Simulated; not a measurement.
Species: Po22+. Configuration: [Kr] 4d10 4f14 5s2 (the NIST ground configuration). Method: scalar-relativistic Kohn-Sham, PBEsol, spin-polarised, spherical densities, finite nucleus; Fermi nuclear charge, rms radius 5.5628 fm; computed with a radial shooting solver on a logarithmic mesh with Libxc functionals.

Normalised radial functions P(r) = r R(r), r in bohr:

r	4d	4f	5s
0.001308	0.0001	0.0000	0.1419
0.001703	0.0002	0.0000	0.1678
0.002218	0.0003	0.0000	0.1958
0.002865	0.0006	0.0000	0.2236
0.003731	0.0012	0.0000	0.2501
0.004858	0.0024	0.0000	0.2701
0.006326	0.0049	0.0000	0.2770
0.008171	0.0096	0.0001	0.2630
0.01064	0.0190	0.0003	0.2172
0.01385	0.0370	0.0007	0.1300
0.0179	0.0690	0.0018	0.0029
0.0233	0.1274	0.0044	-0.1615
0.03035	0.2257	0.0109	-0.3243
0.03951	0.3787	0.0258	-0.4201
0.05104	0.5834	0.0572	-0.3715
0.06646	0.8263	0.1230	-0.1256
0.08654	1.0181	0.2472	0.2617
0.1127	1.0099	0.4573	0.5705
0.1456	0.6591	0.7547	0.5120
0.1895	-0.0911	1.1257	-0.0215
0.2468	-1.0108	1.4624	-0.6833
0.3214	-1.6591	1.6212	-0.8093
0.4151	-1.7097	1.5108	-0.1230
0.5406	-1.2369	1.1524	0.9237
0.7039	-0.6199	0.6897	1.4407
0.9093	-0.2098	0.3100	1.1336
1.184	-0.0402	0.0896	0.4992
1.542	-0.0038	0.0147	0.1151
2.007	-0.0001	0.0011	0.0120

4d: eigenvalue -975.86 eV, 1 radial node at r = 0.184 bohr, <r> = 0.408 bohr, 90 % of the charge inside 0.604 bohr. 4f: eigenvalue -688.26 eV, 0 radial nodes, <r> = 0.411 bohr, 90 % of the charge inside 0.638 bohr. 5s: eigenvalue -644.64 eV, 4 radial nodes at r = 0.0180, 0.0728, 0.188, 0.428 bohr, <r> = 0.737 bohr, 90 % of the charge inside 1.03 bohr.

Cost: the calculation behind this took 0.24 s (wall time) on one thread (processor not recorded).
